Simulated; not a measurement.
A set of 12 reactions (ligand exchange), with CCSD(T)/CBS values in kJ/mol:

```csv
reaction,ΔE
`C=[CH][Sn]([Cl])([Cl])[Cl]` + HI → `[Cl][Sn]([Cl])([Cl])[I]` + `C=C`,-105.6
`CO[SiH2][SiH2]O` + `[OH][SnH3]` → `O[SiH2][O][SnH3]` + `CO[SiH3]`,-147.7
`CC(Cl)[SiH2]O` + CH₃SH → `CS[SiH2]O` + `CCCl`,-71.6
`C=C[SiH2]NC` + `O[SiH2]F` → `C=C[SiH2]O[SiH2]F` + CH₃NH₂,-62.2
`C=N[SiH](O)S` + NH₃ → `C=N[SiH](N)O` + H₂S,1.2
`[F][Ti]([F])([F])[c]1ccccc1` + HCl → `[F][Ti]([F])([F])[Cl]` + `c1ccccc1`,-153.7
`[BH2][GaH][O]C` + `N=CCl` → `B/N=C\Cl` + `C[O][GaH2]`,-128.8
`[SiH3][Al]1[CH2][GaH]1` + `[SiH3]CS` → `[SiH3]CS[SiH3]` + `[CH2]1[AlH][GaH]1`,-36.4
`C[SiH](F)I` + HCl → `C[SiH](Cl)I` + H–F,36.4
`O=CC([SiH3])[SiH3]` + `[OH][GaH2]` → `[SiH3][O][GaH2]` + `O=CC[SiH3]`,-90.6
`CNB[SiH2]O` + `CO[SiH2]S` → `CO[SiH2]S[SiH2]O` + `BNC`,-113.8
`C[O][Al]([CH3])[SiH3]` + HCl → `C[O][Al]([CH3])[Cl]` + SiH₄,-169.0
```

Computed with an electronic-structure code on PBE0-D4/def2-TZVP structures; ΔE is electronic, products minus reactants. CCSD(T)/CBS adds triple-zeta CCSD(T) − MP2 to the extrapolated MP2 energy (def2 sets, frozen cores). This one scheme is used for every species. Functionals use def2-TZVPP. B3LYP here is the variant with VWN-RPA as its local correlation; programs differ in this. Elements past krypton have def2 core potentials. For Ga, I, Sn, Ti outer-core shells are correlated without core-valence functions, which leaves a few kJ/mol of doubt a bond. Scalar relativity is left out up to krypton. Each species was taken in one conformer, which may not be the lowest.

Task: Give the mean, mean absolute and largest difference (level minus CCSD(T)/CBS, kJ/mol) for: PBE-D4, B3LYP-D4, ωB97X-V, ωB97M-V, B2PLYP, PBE, PBE0, B3LYP, MP2/def2-TZVPP, SCS-MP2/def2-TZVPP, CCSD/def2-TZVPP, HF/def2-QZVPP, SCS-MP2/def2-QZVPP, HF/CBS(def2). (Best estimate.)

Result: the program gave:
```csv
level,mean,mean absolute,largest
PBE-D4,5.4,12.0,30.6
B3LYP-D4,-2.1,3.9,-19.6
ωB97X-V,0.1,3.5,-11.4
ωB97M-V,-2.0,4.2,-10.1
B2PLYP,-3.1,5.8,-17.4
PBE,5.5,12.7,29.9
PBE0,2.4,8.3,19.4
B3LYP,-1.9,8.0,-19.3
MP2/def2-TZVPP,-3.2,5.2,-9.7
SCS-MP2/def2-TZVPP,-2.8,4.9,-11.6
CCSD/def2-TZVPP,1.1,4.4,12.5
HF/def2-QZVPP,-10.8,16.1,-36.0
SCS-MP2/def2-QZVPP,-4.1,4.5,-11.7
HF/CBS(def2),-11.0,16.2,-36.2
```

The largest T1 diagnostic in the set is 0.024, for `[F][Ti]([F])([F])[Cl]` (customary mark 0.02).

CCSD(T)/CBS is a level of theory with its own doubt, and the functionals carry their triple-zeta basis error, so these figures describe this set and don't rank the functionals.

Wall times of runs on species here (2 to 15 atoms): PBE-D4/def2-TZVPP single point (46 runs), 0.2 to 7.5 s each on 2 to 4 threads, plus one NVIDIA H100 GPU for 3 of the runs; wB97X-V/def2-TZVPP single point (46 runs), 0.4 to 14 s each on 2 to 4 threads, plus one NVIDIA H100 GPU for 3 of the runs; MP2/def2-QZVPP single point (33 runs), 4.6 to 45 s each on 2 to 4 threads, plus one NVIDIA H100 GPU for 2 of the runs; PBE0-D4/def2-TZVP vibrational analysis (43 runs), 1.2 s to 4.8 min each on 2 to 4 threads, plus one NVIDIA H100 GPU for 3 of the runs. They ran on various AMD EPYC, Arm Neoverse and Intel Xeon processors (where recorded). Some hosts and some GPUs were shared, so the times are rough. The program was a development build.
